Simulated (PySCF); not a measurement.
Predicted microwave data (PBE0/pcSseg-1 in PySCF (dipole) on a GFN2-xTB geometry, gas phase) for one isomer of C6H11N3:

```
Rotational constants : A = 3996, B = 1012, C = 982.2 MHz
Dipole components    : |μa| = 0.15 D, |μb| = 0.18 D, |μc| = 0.01 D
Inertial defect      : -111.24 u·Å²
κ                    : -0.98
```

Question: Which structure is it? (One computed conformer of each.)
A. `[CH3:1][c:2]1[cH:3][n:4][n:5]([CH:6]([CH3:7])[CH3:8])[n:9]1` with N4–N5–C6–C7 -60°
B. `[CH3:1][CH2:2][c:3]1[n:4][n:5][n:6]([CH3:7])[c:8]1[CH3:9]` with C1–C2–C3–N4 -98°
C. `[CH3:1][CH2:2][c:3]1[n:4][n:5]([CH3:6])[n:7][c:8]1[CH3:9]` with C1–C2–C3–N4 -91°
D. `[CH3:1][CH2:2][n:3]1[n:4][c:5]([CH3:6])[c:7]([CH3:8])[n:9]1` with C1–C2–N3–N4 -89°
E. `[CH3:1][c:2]1[cH:3][n:4][n:5][n:6]1[CH:7]([CH3:8])[CH3:9]` with N5–N6–C7–C8 61°
F. `[CH3:1][c:2]1[cH:3][n:4]([CH:5]([CH3:6])[CH3:7])[n:8][n:9]1` with C3–N4–C5–C6 61°

Answer: A. It is Cc1cnn(C(C)C)n1. The candidates at the same level (rigid rotor, commonest isotopes):

| SMILES | A (MHz) | B (MHz) | C (MHz) | μa (D) | μb (D) | μc (D) | Δ (u·Å²) | point group | rotor |
| --- | --- | --- | --- | --- | --- | --- | --- | --- | --- |
| CCc1nn(C)nc1C | 2618 | 1295 | 940.6 | 0.11 | 0.00 | 0.06 | -45.86 | C1 | asymmetric top |
| Cc1cnnn1C(C)C | 2504 | 1425 | 1135 | 1.59 | 4.70 | 0.00 | -111.27 | Cs | asymmetric top |
| Cc1cn(C(C)C)nn1 | 3676 | 1016 | 966.1 | 2.74 | 3.70 | 0.10 | -111.96 | – | near-prolate asymmetric top |
| Cc1cnn(C(C)C)n1 | 3996 | 1012 | 982.2 | 0.15 | 0.18 | 0.01 | -111.24 | near Cs | – |
| CCn1nc(C)c(C)n1 | 3126 | 1150 | 917.4 | 0.13 | 0.00 | 0.20 | -50.09 | Cs | asymmetric top |
| CCc1nnn(C)c1C | 2968 | 1269 | 970.2 | 1.29 | 4.70 | 0.11 | -47.68 | C1 | asymmetric top |

`Cc1cn(C(C)C)nn1` has A 8 % too low; `Cc1cnnn1C(C)C` has B 41 % too high; `CCc1nnn(C)c1C` has A 26 % too low; `CCc1nn(C)nc1C` has A 34 % too low; `CCn1nc(C)c(C)n1` has A 22 % too low. No structure here is proved a minimum.

Time and hardware: 6 timed runs behind this (PBE0/pcSseg-1 NMR shielding; inputs of 20 atoms) took 34 s to 1.7 min of wall time each (median 38 s), on one thread of Arm Neoverse V1 (where recorded). Some hosts were shared, so the times are rough.
